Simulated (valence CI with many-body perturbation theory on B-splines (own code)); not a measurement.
# At²⁺: calculated level list

Computed by relativistic CI+MBPT: five valence electrons over a frozen Dirac-Fock core [Xe] 4f14 5d10, radial functions for each j: 9 s, 9 p, 8 d, 6 f, 3 g, 1 h, with the one-electron correlation potential Σ1, the two-electron term Σ2, the three-electron term Σ3, Breit, model QED; selected CI, second order for the rest, scaled by the run's own slope (own B-spline code, finite nucleus).

No measured levels were compared; by estimate levels hold to about 250 cm⁻¹ or 0.2 % of their energy and the worst to 1 %, as in measured heavy ions of charge 2 to 7. Core correlation moves these levels by up to 10000 cm⁻¹, and in measured spectra 5 to 20 % of such shifts remained as error; rates that hang on mixing are uncertain with them. Among the levels kept, up to 1000 cm⁻¹ of a level comes from second order outside the variational space, and about a tenth of that is noise between levels of different J, which matters for small intervals.

Levels 1 to 45 of 58, with energies above the lowest level, (6s^2 6p1/2^2 6p3/2) J=3/2. "Leading %" is the weight of the configuration and term that name the level; weights of strongly mixed levels are sums over their largest components and can fall short. In the jj column 3d3/2^4 stands for four electrons in 3d with j = 3/2.

```tsv
No.	Configuration	Term	J	E (cm⁻¹)	Leading %	Leading jj	Second component
1	6s²6p³	⁴S°	3/2	0.0	43	6s^2 6p1/2^2 6p3/2 (91 %)	34 % 6s²6p³ ²P°
2	6s²6p³	²D°	3/2	23244	51	6s^2 6p1/2 6p3/2^2 (92 %)	42 % 6s²6p³ ⁴S°
3	6s²6p³	²D°	5/2	29190	96	6s^2 6p1/2 6p3/2^2 (96 %)	
4	6s²6p³	²P°	1/2	38119	96	6s^2 6p1/2 6p3/2^2 (96 %)	
5	6s²6p³	²P°	3/2	62058	58	6s^2 6p3/2^3 (93 %)	26 % 6s²6p³ ²D°
6	6s²6p²7s	⁴P	1/2	93712	54	6s^2 6p1/2^2 7s (93 %)	21 % 6s²6p²7s ²P
7	6s²6p²6d	⁴F	3/2	96677	39	6s^2 6p1/2^2 6d3/2 (89 %)	19 % 6s²6p²6d ²D
8	6s²6p²6d	⁴P	5/2	100203	19	6s^2 6p1/2^2 6d5/2 (69 %)	17 % 6s6p⁴ ⁴P
9	6s6p⁴	⁴P	5/2	110324	47	6s 6p1/2^2 6p3/2^2 (53 %)	15 % 6s²6p²6d ⁴F
10	6s²6p²7p	⁴D°	1/2	116429	43	6s^2 6p1/2^2 7p1/2 (93 %)	34 % 6s²6p²7p ²P°
11	6s²6p²6d	⁴F	3/2	117184	27	6s^2 6p1/2 6p3/2 6d3/2 (53 %)	22 % 6s²6p²6d ²P
12	6s²6p²7s	⁴P	3/2	118576	80	6s^2 6p1/2 6p3/2 7s (88 %)	7 % 6s²6p²7s ²P
13	6s²6p²7s	²P	1/2	119297	43	6s^2 6p1/2 6p3/2 7s (60 %)	17 % 6s²6p²7s ⁴P
14	6s6p⁴	⁴P	1/2	120594	29	6s 6p1/2^2 6p3/2^2 (39 %)	17 % 6s6p⁴ ²S
15	6s²6p²6d	²F	5/2	122077	48	6s^2 6p1/2 6p3/2 6d3/2 (90 %)	41 % 6s²6p²6d ⁴F
16	6s²6p²7s	²D	3/2	123109	22	6s^2 6p1/2 6p3/2 7s (36 %)	12 % 6s²6p²7s ²P
17	6s²6p²7s	²D	5/2	123495	49	6s^2 6p1/2 6p3/2 7s (90 %)	43 % 6s²6p²7s ⁴P
18	6s²6p²6d	⁴D	1/2	123564	68	6s^2 6p1/2 6p3/2 6d3/2 (83 %)	14 % 6s²6p²6d ²P
19	6s²6p²6d	⁴F	7/2	123577	62	6s^2 6p1/2 6p3/2 6d5/2 (87 %)	27 % 6s²6p²6d ⁴D
20	6s²6p²7p	⁴D°	3/2	123991	26	6s^2 6p1/2^2 7p3/2 (93 %)	21 % 6s²6p²7p ⁴P°
21	6s²6p²6d	⁴D	3/2	124774	39	6s^2 6p1/2 6p3/2 6d5/2 (56 %)	17 % 6s²6p²6d ⁴P
22	6s²6p²7s	²D	3/2	125669	26	6s^2 6p1/2 6p3/2 7s (46 %)	24 % 6s²6p²6d ²P
23	6s²6p²6d	²F	7/2	126270	44	6s^2 6p1/2 6p3/2 6d3/2 (67 %)	22 % 6s²6p²6d ⁴D
24	6s²6p²6d	²D	5/2	127527	29	6s^2 6p1/2 6p3/2 6d5/2 (82 %)	20 % 6s²6p²6d ⁴D
25	6s²6p²6d	⁴F	9/2	128595	51	6s^2 6p1/2 6p3/2 6d5/2 (91 %)	44 % 6s²6p²6d ²G
26	6s²6p²6d	⁴P	5/2	133831	22	6s^2 6p1/2 6p3/2 6d3/2 (58 %)	20 % 6s²6p²6d ²D
27	6s²6p²6d	²G	7/2	137544	41	6s^2 6p1/2 6p3/2 6d5/2 (69 %)	39 % 6s²6p²6d ²F
28	6s²6p²6d	²P	1/2	137607	56	6s^2 6p1/2 6p3/2 6d5/2 (38 %)	10 % 6s²6p²6d ⁴P
29	6s²6p²6d	²D	3/2	138296	24	6s^2 6p1/2 6p3/2 6d5/2 (52 %)	17 % 6s²6p²6d ²P
30	6s²6p²6d	²D	5/2	138429	38	6s^2 6p1/2 6p3/2 6d5/2 (56 %)	29 % 6s²6p²6d ²F
31	5f6s²6p²	⁴G°	5/2	139483	37	5f5/2 6s^2 6p1/2^2 (91 %)	20 % 5f6s²6p² ²F°
32	6s²6p²6d	²D	3/2	139930	33	6s^2 6p1/2 6p3/2 6d3/2 (36 %)	32 % 6s6p⁴ ⁴P
33	5f6s²6p²	²F°	7/2	140858	23	5f7/2 6s^2 6p1/2^2 (91 %)	20 % 5f6s²6p² ⁴D°
34	6s²6p²7p	²S°	1/2	141724	34	6s^2 6p1/2 6p3/2 7p1/2 (90 %)	31 % 6s²6p²7p ⁴D°
35	6s6p⁴	⁴P	1/2	142232	25	6s^2 6p1/2 6p3/2 6d3/2 (36 %)	23 % 6s²6p²6d ²S
36	6s²6p²7p	⁴D°	3/2	143200	54	6s^2 6p1/2 6p3/2 7p1/2 (93 %)	22 % 6s²6p²7p ²D°
37	6s6p⁴	²D	3/2	146112	33	6s 6p1/2 6p3/2^3 (26 %)	15 % 6s²6p²6d ²D
38	6s²6p²7p	²F°	5/2	147071	34	6s^2 6p1/2 6p3/2 7p1/2 (88 %)	30 % 6s²6p²7p ⁴D°
39	6s²6p²8s	⁴P	1/2	148065	51	6s^2 6p1/2^2 8s (92 %)	23 % 6s²6p²8s ²P
40	6s²6p²7p	²D°	3/2	148926	40	6s^2 6p1/2 6p3/2 7p1/2 (49 %)	36 % 6s²6p²7p ⁴S°
41	6s²6p²7p	⁴D°	5/2	148961	43	6s^2 6p1/2 6p3/2 7p3/2 (91 %)	31 % 6s²6p²7p ⁴P°
42	6s6p⁴	²D	5/2	149398	41	6s 6p1/2 6p3/2^3 (36 %)	18 % 6s²6p²6d ⁴P
43	6s²6p²7p	⁴P°	1/2	150242	49	6s^2 6p1/2 6p3/2 7p3/2 (90 %)	27 % 6s²6p²7p ²P°
44	6s²6p²7p	⁴P°	3/2	151372	41	6s^2 6p1/2 6p3/2 7p3/2 (51 %)	35 % 6s²6p²7p ²D°
45	6s²6p²7d	⁴F	3/2	152810	35	6s^2 6p1/2^2 7d3/2 (88 %)	19 % 6s²6p²7d ²D
```

Where two levels of one J and parity lie close, their mixing, g and order are uncertain.

The ionisation energy to 6s²6p² ³P0 of the next ion comes out as 26.498 eV (NIST: 26.58 ± 0.05 eV (semi-empirical)). All 58 levels together are meant to be complete up to 159734 cm⁻¹.

The calculation behind this needed 15 min of wall time on one thread of Intel Xeon at 2.3 GHz. The host was shared with other jobs, which can slow a run.
